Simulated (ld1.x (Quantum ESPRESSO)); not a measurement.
# radium (Ra): one change to a TM potential, before and after

* Element: Ra
* Generator: ld1.x (Quantum ESPRESSO) 7.5
* Type: norm-conserving Troullier–Martins (Kleinman–Bylander form)
* Functional: LDA (PZ)
* Relativity: scalar-relativistic
* Frozen core: [Rn]
* Valence charge: 2
* Reference configuration: 6d0 7s1 7p0 (charge +1)
* Partial waves: 7s (bound): rc 3.70 bohr; 6d (bound, empty): rc 4.20 bohr; 7p (bound, empty): rc 3.55 bohr
* Local potential: the p channel
* Core correction: none

Change: all radii scaled by about 1.37 (s 5.08, p 4.88, d 5.78 bohr).

Cutoffs: the cutoffs (Ry, on a coarse ladder) from which the occupation-weighted sum of valence levels, in a spherical-Bessel basis at the reference potential, stays within 10 and 1 mRy of its value at 400 Ry; they do not see the model core or the augmentation charge, which bear on the density cutoff. Errors are all-electron minus pseudo energies relative to the spin-unpolarised reference configuration.

How do hardness, ghosts and transferability respond?

Both files are so soft that the ladder of cutoffs tells neither apart; the bound ghost in p, s disappears; of the 9 tests that both files solve, the error grows in 0 and shrinks in 3 by more than 15 % and 0.3 meV (median size 87.9 → 73.2 meV). That the errors move this way runs against the usual rule that smaller radii transfer better.

| quantity | base | changed |
| --- | --- | --- |
| cutoff, loose | 6 Ry | 6 Ry |
| cutoff, tight | 6 Ry | 6 Ry |
| bound ghosts | s, p (extra level of the local part) | none |
| error for 6d0 7s2 7p0, meV [ΔE -5.65 eV] | +53 | +54 |
| error for 6d0 7s1.5 7p0, meV [ΔE -3.39 eV] | +19 | +19 |
| error for 6d0 7s1 7p1, meV [ΔE -3.20 eV] | +28 | +14 |
| error for 6d0 7s0 7p1, meV [ΔE 3.18 eV] | -1325 | +73 |
| error for 6d1 7s1 7p0, meV [ΔE -3.64 eV] | +144 | +145 |
| error for 6d1 7s0 7p0, meV [ΔE 1.68 eV] | +147 | +114 |
| error for 6d0.5 7s1.5 7p0, meV [ΔE -4.65 eV] | +88 | +91 |
| error for 6d0 7s1 7p0 (spin-polarised), meV [ΔE -0.14 eV] | +92 | +90 |
| error for 6d0 7s1.5 7p0 (spin-polarised), meV [ΔE -3.42 eV] | +31 | +30 |

Base: These tests converged, but a pseudo level misses the all-electron one widely, so the file describes the atom poorly there or has found another state: 6d0 7s0 7p1: 7p by 2.8 eV. A true bound ghost makes a file unfit for plane-wave use even where its test errors are small: the radial tests pick states by their node count and pass the ghost by.

Of two timed runs behind this, the shorter took 2.3 s of wall time and the longer 3.5 s, on one thread (processor not recorded).
